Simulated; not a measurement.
Values are calculated unless marked as measured or tabulated.
Species: Rg. Configuration: [Rn] 5f14 6d10 7s1 (a chosen configuration; the ground configuration is not known).

Code: a radial shooting solver on a logarithmic mesh with Libxc functionals. Model: scalar-relativistic Kohn-Sham, LDA (Slater exchange, Perdew-Wang correlation), spin-polarised, spherical densities, finite nucleus; open shells are filled with parallel spins first (spin-orbit coupling, left out, can overturn this in heavy ions); Fermi nuclear charge, rms radius 6.05 fm (estimated from 0.836 A^(1/3) + 0.57 fm).

Energy parts (Ry):
total: -91519.1150
kinetic: 120095.3619
electron-nucleus: -243057.8345
Hartree: 32742.6767
exchange-correlation: -1299.3191

Orbitals (lengths in bohr, moments of r in powers of bohr; <r^-3> diverges for s and p1/2; r(max) is where P^2 peaks):
| orbital | occ. | eigenvalue (Ry) | <r> | <r^-3> | <r^4> | r(max) |
|---|---|---|---|---|---|---|
| 1s up | 1 | -13769.64 | 0.009989 | - | 6.610e-08 | 0.005409 |
| 1s down | 1 | -13769.64 | 0.009989 | - | 6.610e-08 | 0.005409 |
| 2s up | 1 | -2790.006 | 0.04193 | - | 8.096e-06 | 0.03495 |
| 2s down | 1 | -2790.006 | 0.04193 | - | 8.096e-06 | 0.03495 |
| 2p up | 3 | -2111.401 | 0.04206 | 111100 | 9.649e-06 | 0.03225 |
| 2p down | 3 | -2111.401 | 0.04206 | 111100 | 9.649e-06 | 0.03225 |
| 3s up | 1 | -745.3081 | 0.1094 | - | 0.0002880 | 0.1010 |
| 3s down | 1 | -745.3075 | 0.1094 | - | 0.0002880 | 0.1010 |
| 3p up | 3 | -564.0273 | 0.1187 | 29110 | 0.0004216 | 0.1093 |
| 3p down | 3 | -564.0268 | 0.1187 | 29110 | 0.0004216 | 0.1093 |
| 3d up | 5 | -451.5329 | 0.1095 | 2591 | 0.0003395 | 0.09049 |
| 3d down | 5 | -451.5324 | 0.1095 | 2591 | 0.0003395 | 0.09049 |
| 4s up | 1 | -211.1823 | 0.2334 | - | 0.005390 | 0.2239 |
| 4s down | 1 | -211.1816 | 0.2334 | - | 0.005390 | 0.2239 |
| 4p up | 3 | -152.4949 | 0.2613 | 8412 | 0.008679 | 0.2500 |
| 4p down | 3 | -152.4941 | 0.2613 | 8412 | 0.008679 | 0.2500 |
| 4d up | 5 | -109.7110 | 0.2699 | 705.2 | 0.01056 | 0.2528 |
| 4d down | 5 | -109.7101 | 0.2699 | 705.2 | 0.01056 | 0.2528 |
| 4f up | 7 | -69.64627 | 0.2564 | 165.5 | 0.009666 | 0.2130 |
| 4f down | 7 | -69.64546 | 0.2564 | 165.5 | 0.009666 | 0.2130 |
| 5s up | 1 | -53.87188 | 0.4611 | - | 0.07840 | 0.4465 |
| 5s down | 1 | -53.87072 | 0.4611 | - | 0.07839 | 0.4465 |
| 5p up | 3 | -34.33790 | 0.5330 | 2395 | 0.1430 | 0.5108 |
| 5p down | 3 | -34.33645 | 0.5330 | 2395 | 0.1430 | 0.5108 |
| 5d up | 5 | -18.83344 | 0.6028 | 176.2 | 0.2483 | 0.5625 |
| 5d down | 5 | -18.83155 | 0.6028 | 176.2 | 0.2483 | 0.5625 |
| 6s up | 1 | -9.28656 | 0.9503 | - | 1.424 | 0.8905 |
| 6s down | 1 | -9.28354 | 0.9501 | - | 1.422 | 0.8905 |
| 5f up | 7 | -4.65282 | 0.7303 | 29.33 | 0.6578 | 0.6261 |
| 5f down | 7 | -4.65035 | 0.7301 | 29.34 | 0.6565 | 0.6261 |
| 6p up | 3 | -4.15218 | 1.198 | 460.4 | 3.814 | 1.084 |
| 6p down | 3 | -4.14514 | 1.197 | 461.6 | 3.786 | 1.084 |
| 7s up | 1 | -0.64999 | 2.564 | - | 89.11 | 2.157 |
| 7s down | 0 | -0.61330 | 2.573 | - | 91.98 | 2.152 |
| 6d up | 5 | -0.49705 | 1.865 | 16.75 | 32.80 | 1.448 |
| 6d down | 5 | -0.47262 | 1.855 | 17.03 | 32.47 | 1.442 |
| 7p up | 0 | -0.07539 | 4.636 | 19.35 | 1317 | 3.505 |
| 7p down | 0 | -0.05526 | 4.948 | 16.70 | 1880 | 3.631 |

The highest occupied level is 6d down at -6.430 eV. The configuration is held as typed, so some empty levels lie below it. Spin moment in Bohr magnetons: 1.

The run behind this needed 0.5 s on one thread (processor not recorded).
